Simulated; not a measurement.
Series C5H4MeRu(CO)2X: PBE0-D4/def2-TZVP single points on relaxed structures, gas phase. Core potentials for Ru, no spin–orbit coupling. A negative affinity means that the extra electron isn't bound at that geometry and level; within about 0.2 eV of zero the sign isn't settled. Binding counts from free atoms in the multiplicity of their measured ground term, without zero-point energy. Singlets are spin-restricted. Sets without diffuse functions give affinities that are too small. Names give formal oxidation states. A dash marks a value that wasn't run or was left out as unsound. The structures are stationary points that may keep the symmetry of their start. Remarks come from the PBE and PBE0 runs and from stability tests at other levels; not every state was tested. A HOMO above zero means that the electron is unbound at that level and held by the basis, or that self-interaction error raises the level; the energy of removing that electron tells which. HOMO above LUMO (over both spins in singlets and doublets, within one spin in higher multiplets; at PBE or PBE0), or a gap under 0.15 eV within one spin, warns that the state may not be the lowest or that an electron is smeared out.

| species | atoms | state | geometry | HOMO (eV) | LUMO (eV) | gap (eV) | vertical IE (eV) | vertical EA (eV) | binding per atom (eV) | lowest of the spins relaxed | point group (within 0.1 Å) | remarks |
| --- | --- | --- | --- | --- | --- | --- | --- | --- | --- | --- | --- | --- |
| Ru(C5H4Me)(CO)2(SH) (C8H8O2RuS) | 20 | singlet | PBE-D4/def2-SVP | -5.71 | -1.32 | 4.38 | 7.38 | 0.04 | 4.92 | singlet, of singlet/triplet | – | HOMO above zero (-1 doublet) |
| Ru(C5H4Me)(CO)2(CN) (C9H7NO2Ru) | 20 | singlet | r2SCAN-D4/def2-SVP | -7.21 | -1.41 | 5.80 | 8.74 | -0.02 | 5.22 | singlet, of singlet/triplet | – | HOMO above zero (-1 doublet) |
| Ru(C5H4Me)(CO)2(OH) (C8H8O3Ru) | 20 | singlet | r2SCAN-D4/def2-SVP | -5.91 | -1.11 | 4.80 | 7.50 | -0.22 | 4.96 | singlet, of singlet/triplet | – | HOMO above zero (-1 doublet) |
| Ru(C5H4Me)(CO)2(CHO) (C9H8O3Ru) | 21 | singlet | PBE-D4/def2-SVP | -6.11 | -1.20 | 4.91 | 7.74 | – | 5.07 | singlet, of singlet/triplet | – | – |
| Ru(C5H4Me)(CO)2(SCN) (C9H7NO2RuS) | 21 | singlet | r2SCAN-D4/def2-SVP | -6.54 | -1.99 | 4.55 | – | – | 5.12 | – | – | – |
| Ru(C5H4Me)(CO)2(SiH3) (C8H10O2RuSi) | 22 | singlet | PBE0-D4/def2-SVP | -6.71 | -0.81 | 5.91 | 8.24 | -0.57 | 4.77 | singlet, of singlet/triplet | – | HOMO above zero (-1 doublet), gap within one spin near zero at PBE or PBE0 (-1 doublet) |
| Ru(C5H4Me)(CO)2(GeH3) (C8H10GeO2Ru) | 22 | singlet | r2SCAN-D4/def2-SVP | -6.72 | -0.87 | 5.84 | – | – | 4.71 | – | – | HOMO above zero (-1 doublet), gap within one spin near zero at PBE or PBE0 (-1 doublet) |
| Ru(C5H4Me)(CO)2(vinyl) (C10H10O2Ru) | 23 | singlet | PBE-D4/def2-SVP | -6.41 | -0.90 | 5.51 | – | – | 4.97 | – | – | HOMO above zero (-1 doublet) |
| Ru(C5H4Me)(CO)2(COMe) (C10H10O3Ru) | 24 | singlet | PBE-D4/def2-SVP | -6.03 | -1.02 | 5.00 | 7.56 | -0.37 | 4.99 | singlet, of singlet/triplet | – | HOMO above zero (-1 doublet) |

The gap (eV) runs from 4.38 (Ru(C5H4Me)(CO)2(SH)) to 5.91 (Ru(C5H4Me)(CO)2(SiH3)). The vertical IE (eV) runs from 7.38 (Ru(C5H4Me)(CO)2(SH)) to 8.74 (Ru(C5H4Me)(CO)2(CN)). The vertical EA (eV) runs from -0.57 (Ru(C5H4Me)(CO)2(SiH3)) to 0.04 (Ru(C5H4Me)(CO)2(SH)).

Wall times, where recorded: PBE0-D4/def2-TZVP single point (26 runs, 20 to 24 atoms), 2.8 s to 1.8 min each on 2 to 4 threads, plus one NVIDIA H100 GPU for 8 of the runs; PBE-D4/def2-SVP relaxation (4 runs, 20 to 24 atoms), 15 s to 1.9 min each on 2 to 4 threads, plus one NVIDIA H100 GPU for 2 of the runs; PBE0-D4/def2-SVP relaxation (22 atoms), 61 s on 4 threads; r2SCAN-D4/def2-SVP relaxation (4 runs, 20 to 22 atoms), 43 to 95 s each on 4 threads. They ran on 2 to 4 threads of various AMD EPYC and Arm Neoverse processors, plus one NVIDIA H100 GPU for 10 of the runs. Launch command of the longest: `dft run in.yaml --threads 4 --pin off --events-out ev --progress --plain --max-ram 6963MiB`. The times give a sense of scale, and aren't a controlled comparison. The hosts and some GPUs were shared, and the program was a development build.
